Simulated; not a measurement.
All-electron atom: Ti I in [Ne] 3s2 3p5 3d2 4s2 4p1 (not the ground configuration). All-electron calculation, non-relativistic Kohn-Sham, PBE, spin-polarised, spherical densities, point nucleus; open shells are filled with parallel spins first. Program: a radial shooting solver on a logarithmic mesh with Libxc functionals.

Unscreened Slater integrals over Kohn-Sham orbitals (cm^-1). They are taken over the spin-up orbitals.

F0(4p,4p): 49667
F2(4p,4p): 25868
F0(4p,4s): 55091
G1(4p,4s): 35189
F0(4p,3d): 64295
F2(4p,3d): 14244
G1(4p,3d): 5976.3
G3(4p,3d): 4945.7
F0(4p,3p): 65388
F2(4p,3p): 11264
G0(4p,3p): 2640.7
G2(4p,3p): 3055.5
F0(4s,4s): 63077
F0(4s,3d): 79135
G2(4s,3d): 10086
F0(4s,3p): 81041
G1(4s,3p): 5129.5
F0(3d,3d): 154590
F2(3d,3d): 72111
F4(3d,3d): 44997
F0(3d,3p): 168850
F2(3d,3p): 80363
G1(3d,3p): 99978
G3(3d,3p): 60600
F0(3p,3p): 187270
F2(3p,3p): 94351

Derived for the open shells (J is the average intra-shell exchange parameter used in DFT+U). 3p: J = F2/5 = 18870 cm^-1. 3d: Racah B = F2/49 - 5 F4/441 = 961.5 cm^-1, C = 35 F4/441 = 3571 cm^-1, C/B = 3.71, F4/F2 = 0.624, J = (F2 + F4)/14 = 8365 cm^-1. 4p: J = F2/5 = 5174 cm^-1.

The calculation behind this took 0.2 s of wall time on one thread (processor not recorded).
